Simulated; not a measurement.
cis-[V(NCS)2(ox)2]2- (VC6S2N2O8²⁻): single points at one geometry.

```yaml
crystal:
  periodic: [false, false, false]
  atoms:
    - {symbol: C, position_ang: [0.090573, -0.185537, 3.310857]}
    - {symbol: C, position_ang: [3.295752, 0.334513, 0.173273]}
    - {symbol: C, position_ang: [-2.414088, 1.265031, -0.072914]}
    - {symbol: C, position_ang: [-1.325611, 2.404410, -0.140507]}
    - {symbol: C, position_ang: [0.002226, -2.462514, -1.221256]}
    - {symbol: C, position_ang: [0.052449, -1.369046, -2.356718]}
    - {symbol: N, position_ang: [0.093819, -0.072485, 2.119097]}
    - {symbol: N, position_ang: [2.110241, 0.170191, 0.149054]}
    - {symbol: O, position_ang: [-1.842148, 0.105388, 0.085966]}
    - {symbol: O, position_ang: [-3.611116, 1.513437, -0.160375]}
    - {symbol: O, position_ang: [-1.592185, 3.587849, -0.263404]}
    - {symbol: O, position_ang: [-0.113914, 1.881616, -0.036719]}
    - {symbol: O, position_ang: [0.047217, -1.884069, -0.031414]}
    - {symbol: O, position_ang: [-0.061061, -3.660619, -1.438549]}
    - {symbol: O, position_ang: [0.010974, -1.672223, -3.543552]}
    - {symbol: O, position_ang: [0.144577, -0.180018, -1.832399]}
    - {symbol: S, position_ang: [0.081862, -0.328983, 4.928552]}
    - {symbol: S, position_ang: [4.905533, 0.547265, 0.202291]}
    - {symbol: V, position_ang: [0.124910, 0.005784, 0.128706]}
basis:
  gaussian: {orbitals: def2-TZVP, fitting: {mean_field: def2-universal-jkfit}, initial_orbitals: start.molden}
total_charge: -2
magnetization: {spin_polarized: true, initial_magnetization: 1}
hamiltonian: {xc: pbe, dispersion: d4}
scf: {omitted_lower_state_checks: [starts]}
output: {forces: true, orbitals: {seedname: orbitals}}
```

The file start.molden holds the orbitals of an earlier run on this structure, at another level or in another basis.

```sh
$ dft run in.yaml --threads 2 --pin off --events-out ev --progress --plain --max-ram 22528MiB --backend cuda --devices 0, --max-vram 18GiB
```

Shortened log:

```
Functional definition: PBE
1740 factors; integrals over basis functions are off by at most 8.8e-1 eV
mean field evaluation 1: about -72915.1981 eV, gradient 1.6e1 eV
mean field evaluation 2: about -72915.8936 eV, gradient 9.4e-1 eV
mean field evaluation 4: about -72915.9159 eV, gradient 1.4e-1 eV
mean field evaluation 8: about -72915.9173 eV, gradient 2.2e-5 eV
mean field evaluation 16: about -72915.9173 eV, gradient 2.3e-6 eV
mean field -72915.91727079 eV, -2679.6105355178 hartree, gradient 2.3e-6 eV, S^2 0.766510; 0 other end points of the search recorded, 0 dependent functions left out
reference -72915.91733338 eV, -2679.6105378177 hartree; 86, 85 occupied and 529, 530 virtual orbitals, 1740 factors
Total energy: -72916.78318068 eV, -2679.6423571193 hartree
Atom 0 at     0.090573    -0.185537     3.310857 Å, force    -0.003348     0.056772    -0.609969 eV/Å
Atom 1 at     3.295752     0.334513     0.173273 Å, force    -0.605721    -0.083487    -0.017453 eV/Å
Atom 2 at    -2.414088     1.265031    -0.072914 Å, force    -0.002237     0.071938    -0.002758 eV/Å
Atom 3 at    -1.325611     2.404410    -0.140507 Å, force    -0.109079     0.048263    -0.010656 eV/Å
Atom 4 at     0.002226    -2.462514    -1.221256 Å, force    -0.005607    -0.052748    -0.105898 eV/Å
Atom 5 at     0.052449    -1.369046    -2.356718 Å, force     0.002117    -0.071460     0.001227 eV/Å
Atom 6 at     0.093819    -0.072485     2.119097 Å, force     0.003496    -0.096116     0.864302 eV/Å
Atom 7 at     2.110241     0.170191     0.149054 Å, force     0.856234     0.133437     0.022668 eV/Å
Atom 8 at    -1.842148     0.105388     0.085966 Å, force    -0.224652     0.065886     0.008815 eV/Å
Atom 9 at    -3.611116     1.513437    -0.160375 Å, force     0.096562    -0.073893     0.012484 eV/Å
Atom 10 at    -1.592185     3.587849    -0.263404 Å, force     0.090968    -0.142522     0.020273 eV/Å
Atom 11 at    -0.113914     1.881616    -0.036719 Å, force    -0.030889     0.212533    -0.026555 eV/Å
Atom 12 at     0.047217    -1.884069    -0.031414 Å, force    -0.016318    -0.214872    -0.023011 eV/Å
Atom 13 at    -0.061061    -3.660619    -1.438549 Å, force     0.011054     0.146688     0.084809 eV/Å
Atom 14 at     0.010974    -1.672223    -3.543552 Å, force     0.005877     0.078455     0.093207 eV/Å
Atom 15 at     0.144577    -0.180018    -1.832399 Å, force     0.017536    -0.075530    -0.221700 eV/Å
Atom 16 at     0.081862    -0.328983     4.928552 Å, force     0.002200     0.020907    -0.225937 eV/Å
Atom 17 at     4.905533     0.547265     0.202291 Å, force    -0.223662    -0.030079    -0.002931 eV/Å
Atom 18 at     0.124910     0.005784     0.128706 Å, force     0.135469     0.005828     0.139085 eV/Å
Dipole moment:     0.248233     0.011153     0.255661 e Å
Checks for a lower state left out: starts
```

Hardware: 2 threads of AMD EPYC 7R13 on a shared host and a share (18 GiB) of an NVIDIA H100 80GB HBM3. Wall time 6.5 s, peak host memory 1.2 GiB.

Geometry: PBE-D4/def2-SVP.

Single mean-field runs in def2-TZVP are fitted with def2-universal-jkfit. A multiply charged anion in the gas phase is held together partly by the finite basis. The highest occupied level of the charge -2 doublet lies above zero (up to 1.25 eV). The electron is either unbound and held by the finite basis, or the level is raised by self-interaction error.
